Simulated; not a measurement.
Reactions of `C=C=C(F)Cl`.

Isolated molecules relaxed with PBE0-D4/def2-TZVP; ΔE leaves out vibrations. CCSD(T)/CBS adds triple-zeta CCSD(T) − MP2 to the extrapolated MP2 energy (def2 sets, frozen cores). This one scheme is used for every species, atoms too. DFT in def2-TZVPP. No spin–orbit coupling; open shells (•) take unrestricted orbitals. Spin–orbit coupling would lower the free atoms: a little for C, Cl, F. def2 core potentials past Kr. For Sn outer-core shells are correlated without core-valence functions, so the limit isn't a true one: a few kJ/mol of doubt a bond, and 10 to 20 or more in all where bonds break to atoms. One conformer a species, not always the lowest.

| reaction | PBE-D4 (eV) | CCSD(T)/CBS(def2) (eV) |
| --- | --- | --- |
| `C=C=C(F)Cl` → 3 C• + Cl• + F• + 2 H• | 31.30 | 29.53 |
| `C=C=C(F)Cl` + CH₃NH₂ → `C=C=C(F)CN` + HCl | -0.40 | -0.54 |
| `C=C=C(F)Cl` + SiH₄ → `C=C=C([SiH3])Cl` + H–F | -0.97 | -1.20 |
| `C=C=C(F)Cl` + `O[SiH3]` → `C=C=C(Cl)O[SiH3]` + H–F | -0.15 | -0.24 |
| `C=C=C(F)Cl` + `[SnH4]` → `C=C=[C](F)[SnH3]` + HCl | -0.45 | -0.64 |

Largest T1 diagnostic: 0.014, for `C=C=[C](F)[SnH3]`.

Wall-clock times of runs on species here (2 to 12 atoms): PBE-D4/def2-TZVPP single point (11 runs), 0.2 to 2.9 s each; PBE0-D4/def2-TZVP vibrational analysis (8 runs), 1.2 s to 3 min each. They ran on 2 to 4 threads of various AMD EPYC and Arm Neoverse processors (where recorded). Some hosts were shared with other jobs. The program was a development build.
